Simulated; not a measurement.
Sb, configuration [Kr] 4d10 5s2 5p3.

Method: scalar-relativistic Kohn-Sham, exchange-only B88, spin-polarised, spherical densities, finite nucleus; open shells are filled with parallel spins first (spin-orbit coupling, left out, can overturn this in heavy ions); Fermi nuclear charge, rms radius 4.6802 fm; computed with a radial shooting solver on a logarithmic mesh with Libxc functionals.

Energy parts (eV):
part                   energy
total             -176313.285
kinetic            184463.186
electron-nucleus  -426534.179
Hartree             70334.678
exchange            -4576.969

Orbitals (lengths in bohr, moments of r in powers of bohr):
orbital  occ.  eigenvalue (eV)   <1/r>     <r^2>      <r^4>
1s up       1        -30307.09   54.32  0.001094  3.125e-06
1s down     1        -30307.03   54.32  0.001094  3.125e-06
2s up       1        -4610.742   12.41   0.01773  0.0005397
2s down     1        -4610.725   12.41   0.01773  0.0005397
2p up       3        -4139.681   11.92   0.01401  0.0003887
2p down     3        -4139.641   11.92   0.01401  0.0003887
3s up       1        -902.5625   4.422    0.1250    0.02380
3s down     1        -902.5134   4.422    0.1250    0.02379
3p up       3        -749.0091   4.208    0.1254    0.02511
3p down     3        -748.9533   4.208    0.1254    0.02511
3d up       5        -514.5264   3.976    0.1106    0.02252
3d down     5        -514.4763   3.976    0.1106    0.02251
4s up       1        -147.3979   1.759    0.7075     0.7438
4s down     1        -147.2816   1.759    0.7070     0.7417
4p up       3        -100.3858   1.601    0.8308      1.068
4p down     3        -100.2556   1.602    0.8287      1.059
4d up       5         -32.2611   1.288     1.273      2.961
4d down     5         -31.9524   1.297     1.245      2.777
5s up       1         -12.7509  0.5747     5.748      52.49
5s down     1         -10.4670  0.5897     5.586      50.85
5p up       3          -4.8959  0.4372     9.993      174.9
5p down     0          -2.4112  0.4264     11.54      273.5

The highest occupied level is 5p up at -4.896 eV. The spin density at the nucleus is -3.872 e/bohr^3 (1s -0.245, 2s 0.086, 3s 0.033, 4s 0.108, 5s -3.853). Spin moment in Bohr magnetons: 3. For comparison, the ionisation energy in NIST's Atomic Spectra Database is 8.608 eV (measured). In exact Kohn-Sham theory the highest level is minus the ionisation energy, but local and semilocal functionals leave it too shallow, through self-interaction and a potential that decays too fast; potentials with the right tail come closer. Summed over all electrons, <r^2> = 62.53 bohr^2, which gives a Langevin (diamagnetic) susceptibility term of -49.5 x 10^-6 cm^3/mol. The density falls to 0.001 e/bohr^3 at r = 4.71 bohr.

Timing: the calculation behind this took 0.23 s of wall time on one thread of Arm Neoverse V2. The host was shared, so the time is rough.
